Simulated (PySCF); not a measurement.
Molecule: `[O]1[Ge]([CH3])([C]#N)[O]CC1`, C4H7GeNO2.

Bonds (- single, = double, # triple, : aromatic): C1-Ge2, Ge2-C3, C3#N4, Ge2-O5, O5-C6, C6-C7, C7-O8, O8-Ge2. C1 carries H9, H10, H11; C6 carries H12, H13; C7 carries H14, H15.

Frames of a GFN2-xTB Langevin trajectory at 300 K; GIAO PBE0/pcSseg-1 shieldings in PySCF 2.14, gas phase, non-relativistic; equivalent atoms averaged within each frame.

References, each an isolated molecule treated in the same way: 13C (186.93 ppm) and 1H (31.72 ppm) against TMS; GeMe4 for 73Ge (1330.96 ppm); 15N (267.73 ppm) against NH3; 17O (336.08 ppm) against H2O. The references are static minima.

Question: How do the shifts (ppm) fluctuate along the trajectory?

Answer: 
| time (fs) | C3 | C6/C7 | C1 | Ge2 | N4 | O5/O8 | H12/H14 | H13/H15 | H9/H10/H11 |
| --- | --- | --- | --- | --- | --- | --- | --- | --- | --- |
| optimised geometry | 120.7 | 69.4 | 6.0 | 59 | 351.6 | 51.9 | 4.19 | 4.08 | 1.01 |
| 250 | 117.4 | 71.6 | 5.5 | 48 | 340.1 | 71.7 | 4.45 | 3.67 | 1.60 |
| 425 | 123.2 | 72.2 | 16.8 | 60 | 361.1 | 83.0 | 4.57 | 4.47 | 1.75 |
| 625 | 115.6 | 74.7 | 7.1 | 33 | 327.0 | 72.9 | 4.17 | 4.58 | 1.05 |
| 800 | 126.9 | 68.3 | 5.5 | 51 | 368.6 | 51.0 | 4.41 | 4.09 | 1.16 |
| 1000 | 123.2 | 70.3 | -1.0 | 72 | 352.4 | 51.4 | 5.48 | 3.77 | 0.69 |
| mean of frames | 121.3 | 71.4 | 6.8 | 53 | 349.8 | 66.0 | 4.62 | 4.12 | 1.25 |
| standard deviation | 4.6 | 2.4 | 6.4 | 14 | 16.6 | 14.2 | 0.51 | 0.41 | 0.43 |

5 frames give an uncertainty of the mean of about the standard deviation over 2.2 at best, since frames this close in time may not be independent; classical motion lacks zero-point vibration, and the reference would need the same averaging.

Run times: 6 timed runs behind this (PBE0/pcSseg-1 NMR shielding; inputs of 15 atoms) took 26 s to 1.9 min of wall time each (median 74 s), on one thread of AMD EPYC 7R13 or Intel Xeon at 2.5 GHz. The hosts were shared, so the times are rough.
